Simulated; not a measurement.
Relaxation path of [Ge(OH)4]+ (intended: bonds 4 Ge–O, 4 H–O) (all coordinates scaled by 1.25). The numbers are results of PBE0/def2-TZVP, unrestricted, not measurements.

```xyz
9

O      0.5506     1.7333    -1.1312
Ge     0.0094    -0.0156     0.0060
O     -1.4133     0.3639     1.5789
O     -0.9056    -1.4146    -1.3492
O      1.8104    -0.7384     0.9319
H     -0.1991     2.0343    -2.0096
H     -0.9614     0.8665     2.5625
H     -1.6906    -2.1677    -0.8589
H      2.7997    -0.6616     0.2696
```
Charge +1, spin multiplicity 2.

Energy above the end point at the optimiser's evaluations (trial steps that it rejected included):

```
evaluation | kcal/mol
        1 | ############################## 189.08
        2 | ############# 80.04
        3 | ### 21.78
        4 | ## 11.37
        5 | # 7.36
        6 | # 4.19
        7 |  2.22
        8 |  1.70
        9 |  0.95
       10 |  0.83
       11 |  0.38
       12 |  0.47
       13 |  0.20
       14 |  0.08
       15 |  0.03
       16 |  0.02
       17 |  0.12
       18 |  0.01
       19 |  0.02
       20 |  0.00
       21 |  0.00
       22 |  0.00
       23 |  0.00
```

Distances along the way (Å):

| evaluation | Ge2–O4 | Ge2–O5 | O1–Ge2 |
|---|---|---|---|
| 1 | 2.15 | 2.15 | 2.16 |
| 5 | 1.71 | 1.71 | 1.84 |
| 9 | 1.71 | 1.71 | 1.83 |
| 14 | 1.71 | 1.71 | 1.81 |
| 18 | 1.71 | 1.71 | 1.81 |
| 23 | 1.71 | 1.71 | 1.81 |

Outcome: the intended bonds are there; minimum (C2). <S²> = 0.76.
